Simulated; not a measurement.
`OCOB[SiH3]` + `CC(C)S` → `CC(C)([SiH3])S` + `BOCO`  (formal exchange of groups at the Si–B bond)

Computed with an electronic-structure code on PBE0-D4/def2-TZVP structures; ΔE is electronic, products minus reactants. CCSD(T)/CBS is the MP2 limit (def2-TZVPP, def2-QZVPP) plus CCSD(T) − MP2 in def2-TZVPP, frozen cores. DFT in def2-TZVPP. B3LYP here is the variant with VWN-RPA as its local correlation; programs differ in this. Each species was taken in one conformer, which may not be the lowest.

CCSD(T)/CBS gives -10.3 kJ/mol.

(1) Another level gave -4.3 kJ/mol. Which?
A. MP2/def2-TZVPP
B. B3LYP/def2-TZVPP
C. PBE/def2-TZVPP
D. HF/def2-TZVPP

Largest T1 diagnostic among the species: 0.014.

Answers

(1) D. HF/def2-TZVPP -4.3, B3LYP 0.0, MP2/def2-TZVPP -20.2, PBE 4.4 kJ/mol.

The D4 term adds −7.2 kJ/mol with B3LYP and −3.8 kJ/mol with PBE0; it sums over pairs of atoms, weighted by their polarisabilities, and B3LYP, whose exchange is more repulsive, gets the larger term. From PBE to PBE0 (25 % exact exchange), in def2-TZVPP and without D4, ΔE moves by −3.2 kJ/mol.

CCSD(T)/CBS has its own doubt, a few kJ/mol and more with outer-core shells, so smaller differences from it don't rank the levels.

Wall times of runs on species here: PBE0-D4/def2-TZVP vibrational analysis (3 runs), 93 s to 2.2 min each. They ran on 2 to 4 threads of Arm Neoverse V2 or Intel Xeon Platinum 8375C (where recorded). Some shared hosts; development build.
